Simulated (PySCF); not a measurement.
Si(F)(Br)(OH)2 (BrFH₂O₂Si), SMILES O[Si](O)(F)Br. Atoms are numbered in the order given.

```xyz
7

O     -0.1738     2.0364     0.2235
Si    -0.5620     0.4580     0.3685
O     -2.0646     0.2380    -0.2499
F     -0.5455    -0.0021     1.9150
Br     0.9730    -0.7599    -0.6316
H     -0.9141     2.6497     0.1363
H     -2.4562    -0.6426    -0.2131
```
Charge 0, spin multiplicity 1.

Coordinates come from a r2SCAN-D4/def2-SVP optimisation. A frequency run showed that this geometry is not a minimum. This is a generated structure with no PubChem entry under its InChIKey; it may be hypothetical. One conformer was computed; it need not be the lowest.

Calculation: PBE/def2-TZVP (PySCF).

ESP charges are fitted to the potential on shells at 1.4 to 2.0 van der Waals radii. Atomic charges (e):

```tsv
atom	ESP fit	Mulliken	Löwdin	IAO	meta-Löwdin
O1	-0.54	-0.45	-0.06	-0.77	-0.72
Si2	0.53	0.69	-0.52	1.53	1.43
O3	-0.57	-0.46	-0.07	-0.78	-0.73
F4	-0.20	-0.26	0.04	-0.51	-0.48
Br5	-0.09	-0.18	0.24	-0.24	-0.24
H6	0.46	0.33	0.19	0.38	0.37
H7	0.42	0.32	0.19	0.38	0.37
```

Question: Give the Mayer and Wiberg (Löwdin basis) orders of the bonds. (An estimate is asked for; the answer gives what the named calculation found.)

Answer: 
```
bond     Mayer  Wiberg
-------  -----  ------
O1–Si2    1.30    1.73
Si2–O3    1.26    1.72
Si2–F4    1.17    1.72
Si2–Br5   1.18    1.78
O1–H6     0.87    1.00
O3–H7     0.87    1.01
```
